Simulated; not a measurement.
Consider the formal exchange of groups at a B–H bond: `BCCO` + `CCCC(C)O` → `CBCCO` + `CCC(C)O`.

Isolated molecules relaxed with PBE0-D4/def2-TZVP; ΔE leaves out vibrations. CCSD(T)/CBS is the MP2 limit (def2-TZVPP, def2-QZVPP) plus CCSD(T) − MP2 in def2-TZVPP, frozen cores. DFT in def2-TZVPP. HSE06 is defined as in plane-wave codes. One conformer a species, not always the lowest.

`BCCO`:

```xyz
11

B     1.367   -0.488    0.915
C     0.451    0.298   -0.058
C    -0.964   -0.207   -0.257
O    -1.644    0.417   -1.328
H     1.072   -1.582    1.307
H     2.419   -0.026    1.250
H     0.996    0.226   -1.019
H     0.466    1.373    0.167
H    -1.534   -0.102    0.677
H    -0.948   -1.272   -0.500
H    -1.680    1.361   -1.153
```

`CCCC(C)O`:

Z-matrix (Å, degrees):
```
C
C 1 1.519
H 1 1.094 2 111.1
H 1 1.094 2 111.1 3 119.6
H 1 1.092 2 111.6 3 -120.2
C 2 1.520 1 112.6 3 -60.1
H 2 1.095 1 109.3 3 177.7
H 2 1.097 1 109.6 3 61.8
C 6 1.521 2 114.7 1 174.8
H 6 1.096 2 110.2 1 -62.5
H 6 1.099 2 108.6 1 53.6
C 9 1.511 6 113.4 2 64.5
O 9 1.420 6 110.8 2 -176.1
H 9 1.102 6 108.3 2 -56.1
H 12 1.091 9 110.0 6 176.3
H 12 1.093 9 110.2 6 57.0
H 12 1.091 9 111.3 6 -63.7
H 13 0.961 9 108.3 6 51.9
```

`CBCCO`:

Z-matrix (Å, degrees):
```
C
B 1 1.558
H 1 1.102 2 105.9
H 1 1.091 2 116.3 3 -118.9
H 1 1.094 2 112.5 3 113.7
C 2 1.563 1 125.4 3 103.4
H 2 1.203 1 117.9 3 -73.7
C 6 1.514 2 118.4 1 4.6
H 6 1.102 2 107.2 1 130.3
H 6 1.101 2 106.7 1 -119.4
O 8 1.414 6 113.6 2 -174.1
H 8 1.093 6 110.3 2 -56.1
H 8 1.100 6 110.0 2 61.4
H 11 0.961 8 108.1 6 -55.0
```

`CCC(C)O`:

Z-matrix (Å, degrees):
```
C
C 1 1.519
H 1 1.094 2 111.8
H 1 1.092 2 111.3 3 119.1
H 1 1.094 2 111.3 3 -120.9
C 2 1.522 1 113.7 3 64.4
H 2 1.096 1 110.1 3 -57.3
H 2 1.095 1 109.5 3 -174.5
O 6 1.419 2 111.8 1 -60.8
C 6 1.511 2 112.1 1 179.6
H 6 1.103 2 108.2 1 59.5
H 9 0.960 6 108.4 2 60.8
H 10 1.093 6 110.1 2 60.7
H 10 1.092 6 110.7 2 -59.4
H 10 1.091 6 110.5 2 -179.9
```

```
   level  ΔE (kJ/mol)
HSE06-D4        -56.9
   HSE06        -57.2
```

Problem. What does CCSD(T)/CBS give? (Estimate.)

Solution. The calculation gave: -52.6 kJ/mol. The listed levels differ from it by -4.3, -4.6 kJ/mol.

Largest T1 diagnostic among the species: 0.010.

In def2-TZVPP, CCSD(T) changes the Hartree–Fock value by −5.0 kJ/mol (the triples alone add −0.6 kJ/mol) and MP2 changes it by −5.4 kJ/mol. Leaving LDA and LC-ωPBE aside and taking each functional with its dispersion term where it has one, the values, not all of them listed here, spread over 8.3 kJ/mol, from B97M-V to ωB97X-V.

CCSD(T)/CBS has its own doubt, a few kJ/mol and more with outer-core shells, so smaller differences from it don't rank the levels.

Wall times of runs on species here (11 to 18 atoms): PBE0-D4/def2-TZVPP single point (4 runs), 1.6 to 4.1 s each on 2 to 4 threads, plus one NVIDIA H100 GPU for one of the runs; LC-wPBE/def2-TZVPP single point (4 runs), 1.6 to 3.5 s each on 2 to 4 threads, plus one NVIDIA H100 GPU for one of the runs; B97M-V/def2-TZVPP single point (4 runs), 4 to 6.5 s each on 2 to 4 threads, plus one NVIDIA H100 GPU for one of the runs; PBE0-D4/def2-TZVP relaxation (4 runs), 11 to 70 s each on 2 to 4 threads, plus one NVIDIA H100 GPU for one of the runs; CCSD(T)/def2-TZVPP single point (4 runs), 11 s to 2.8 min each on 2 to 4 threads, plus one NVIDIA H100 GPU for one of the runs; PBE0-D4/def2-TZVP vibrational analysis (3 runs), 74 s to 3.1 min each on 2 to 4 threads. They ran on various AMD EPYC and Intel Xeon processors. The hosts and some GPUs were shared, and the program was a development build.
